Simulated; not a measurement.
Reactions of B₂H₄OS, SMILES `BB(O)S`.

Isolated molecules relaxed with PBE0-D4/def2-TZVP; ΔE leaves out vibrations. CBS: MP2 limit from def2 TZ/QZ plus the TZ coupled-cluster correction, frozen cores. This one scheme is used for every species. DFT in def2-TZVPP. Open shells (•) are unrestricted, without spin–orbit coupling. For Br outer-core shells are correlated without core-valence functions, which leaves a few kJ/mol of doubt a bond. Scalar relativity is left out up to krypton. One conformer a species, not always the lowest. Close contacts that the SMILES don't draw, and that count in the energies: Br···B 2.47 Å in `CBCBr`; S···B 2.15 Å in `CBCS`.

```csv
reaction,CCSD(T)/CBS(def2) (eV)
`BB(O)S` + `BNC` → `CNBB(O)S` + BH₃,-0.03
`BB(O)S` → `[BH2]`• + `O[B]S`•,4.44
`BB(O)S` + `C=N` → `BB(O)N=C` + H₂S,0.05
`BB(O)S` + `CBCBr` → `BB(O)Br` + `CBCS`,?
`BB(O)S` + `CBCC` → `BCCBC` + `OBS`,-0.24
`BB(O)S` + H₂ → `OBS` + BH₃,?
`BB(O)S` + NH₃ → `BB(N)O` + H₂S,-0.34
```

Problem. Fill in the missing values. (Best estimate.)

Solution. The calculation gave: `BB(O)S` + `CBCBr` → `BB(O)Br` + `CBCS`: -0.38 eV; `BB(O)S` + H₂ → `OBS` + BH₃: -0.41 eV.

Largest T1 diagnostic: 0.016, for `O[B]S`•.

Wall times of runs on species here (2 to 15 atoms): PBE0-D4/def2-TZVPP single point (18 runs), 0.05 to 6.5 s each; PBE0-D4/def2-TZVP vibrational analysis (16 runs), 0.15 s to 4.1 min each. They ran on 2 to 4 threads of various AMD EPYC, Arm Neoverse and Intel Xeon processors (where recorded). Some hosts were shared, and the program was a development build.
